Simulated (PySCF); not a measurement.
Gas-phase reaction: 4 GaH(CH3)2 + C4H6 (cyclic) → 4 GaH + 3 C4H10 (isobutane)

Method: PySCF energies plus ideal-gas RRHO corrections (1 bar). † marks an energy on the PBE0/def2-TZVP geometry and frequencies; other levels use their own. All species are closed-shell singlets. B3LYP is the form with VWN-RPA correlation. Ga: all electrons, no relativistic terms. Methyl groups turn as free rotors in GaH(CH3)2. GaH(CH3)2, GaH: computed as isolated molecules; such fragments, hydroxides, amides, oligomers or adducts are transient or little studied in the gas. The harmonic model lacks anharmonicity and excited electronic states, which grow with temperature; levels with a mode under 35 cm⁻¹ are left out. Internal rotation in C4H10 (isobutane) is treated as a harmonic vibration of one conformer, which makes the entropy rough.

ΔH° and ΔS° at 298 K: B3LYP/def2-TZVP† 96 kJ, 137 J/K; HF/def2-TZVP† 57 kJ, 137 J/K; PBE/def2-SVP 125 kJ, 131 J/K; PBE/def2-TZVP† 162 kJ, 137 J/K; LDA/def2-TZVP† 229 kJ, 137 J/K.

### Question
With the heat capacities included, give log10 K (1 bar) at 500, 600, 1400, 1800, 2000 K from B3LYP/def2-TZVP†, HF/def2-TZVP†, PBE/def2-SVP, PBE/def2-TZVP†, LDA/def2-TZVP†.

### Answer
| T (K) | B3LYP/def2-TZVP† | HF/def2-TZVP† | PBE/def2-SVP | PBE/def2-TZVP† | LDA/def2-TZVP† |
|---|---|---|---|---|---|
| 500 | -3.0 | 1.0 | -6.4 | -9.9 | -16.8 |
| 600 | -1.4 | 2.0 | -4.3 | -7.1 | -12.9 |
| 1400 | 3.0 | 4.4 | 1.6 | 0.5 | -2.0 |
| 1800 | 3.7 | 4.9 | 2.6 | 1.8 | -0.1 |
| 2000 | 4.0 | 5.0 | 2.9 | 2.3 | 0.6 |
